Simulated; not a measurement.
`C[C@H](F)[Si@H](F)Cl` and `CC(F)[SiH2]F` differ in one atom or group.

PBE0-D4/def2-TZVP geometries, multiplicity 1. Each molecule was computed in one conformer, which needn't be the lowest.

| property | `C[C@H](F)[Si@H](F)Cl` |
| --- | --- |
| size of the dipole moment (PBE/def2-TZVPP) / D | 1.64 |
| HOMO energy (PBE0/def2-TZVPP) / eV | -8.60 |
| HOMO energy (PBE/def2-TZVPP) / eV | -7.14 |
| size of the dipole moment (B3LYP/def2-TZVPP) / D | 1.68 |
| HOMO–LUMO gap (ωB97M-V/def2-TZVPP) / eV | 12.82 |
| LUMO energy (PBE0/def2-TZVPP) / eV | 0.11 |

(1) Give the same properties after the change, and the shifts. (An estimate is asked.)

Answers

(1) Computed: 
| property | `CC(F)[SiH2]F` | shift |
| --- | --- | --- |
| size of the dipole moment (PBE/def2-TZVPP) / D | 2.08 | 0.44 |
| HOMO energy (PBE0/def2-TZVPP) / eV | -8.47 | 0.13 |
| HOMO energy (PBE/def2-TZVPP) / eV | -6.99 | 0.15 |
| size of the dipole moment (B3LYP/def2-TZVPP) / D | 2.24 | 0.56 |
| HOMO–LUMO gap (ωB97M-V/def2-TZVPP) / eV | 12.53 | -0.29 |
| LUMO energy (PBE0/def2-TZVPP) / eV | 0.08 | -0.03 |

Dipoles are sizes alone; their direction can turn.

B3LYP here is the variant with VWN-RPA as its local correlation; programs differ in this.

Positive LUMOs are unbound, so they and the gaps depend on the basis.

Wall times of runs on species here (11 atoms): PBE0-D4/def2-TZVPP single point (2 runs), 2.3 to 3.5 s each; wB97M-V/def2-TZVPP single point (2 runs), 9 to 13 s each; PBE0-D4/def2-TZVP relaxation (2 runs), 19 to 37 s each. They ran on 4 threads of Arm Neoverse V2. The hosts were shared, and the program was a development build.
